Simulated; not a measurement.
`CC[SiH](O)F` + H₂ → `CC[SiH2]F` + H₂O at 298.15 K and 1 bar (hydrogenolysis of the Si–O bond).

Program: an electronic-structure code. Geometries: PBE0-D4/def2-TZVP. ΔE: electronic, gas phase. CCSD(T)/CBS adds triple-zeta CCSD(T) − MP2 to the extrapolated MP2 energy (def2 sets, frozen cores). This one scheme is used for every species. Each species was taken in one conformer, which may not be the lowest.

```tsv
species	CCSD(T)/CBS energy (Eh)	H − E (kJ/mol)	S (J/(mol·K))
`CC[SiH](O)F`	-544.49944	262.2	347.9
H₂	-1.17544	35.1	130.4
`CC[SiH2]F`	-469.26003	242.2	319.4
H₂O	-76.37941	66.4	188.7
```

H − E and S are ideal-gas, rigid-rotor, harmonic terms from PBE0-D4/def2-TZVP, for one conformer and one mirror image of each species. For small species the MP2-based limit differs from directly extrapolated CCSD(T) by up to some mEh (0.8 for H₂); such offsets cancel only in part. 1 Eh = 2625.50 kJ/mol, R = 8.31446 J/(mol·K).

Task: By hand: ΔE, ΔH, ΔS and ΔG.

Result: ΔE = (-469.26003) + (-76.37941) − (-544.49944) − (-1.17544) = 0.03544 Eh = 93.0 kJ/mol. Δ(H − E) = 242.2 + 66.4 − 262.2 − 35.1 = 11.3, so ΔH = 104.3 kJ/mol. ΔS = 319.4 + 188.7 − 347.9 − 130.4 = 29.8 J/(mol·K). ΔG = 104.3 − 298.15 × (29.8)/1000 = 95.4 kJ/mol.

Task: By hand: the equilibrium constant, and the temperature at which ΔG would vanish if ΔH and ΔS stayed fixed.

Result: log₁₀ K = −ΔG/(RT ln 10) = -16.7. ΔG = 0 at ΔH/ΔS = 3500 K, far beyond where these terms or the molecules hold.

ΔH outweighs TΔS. A doubt of 5 kJ/mol in ΔE shifts log₁₀ K by 0.9 here. Other conformers and mirror images would add mixing entropy, several J/(mol·K) or more a flexible species. These are equilibria of isolated gas molecules and say nothing of rates. Largest T1 diagnostic: 0.011 (customary marks: 0.02 for closed shells, 0.045 for open ones).

Wall times of runs on species here (2 to 12 atoms): PBE0-D4/def2-TZVP relaxation (4 runs), 0.15 to 27 s each on 2 to 4 threads, plus one NVIDIA H100 GPU for one of the runs; PBE0-D4/def2-TZVP vibrational analysis (4 runs), 0.15 s to 2.9 min each on 2 to 4 threads, plus one NVIDIA H100 GPU for one of the runs. They ran on AMD EPYC 7R13 or Arm Neoverse V1 (where recorded). Some hosts and some GPUs were shared, so the times are rough. The program was a development build.
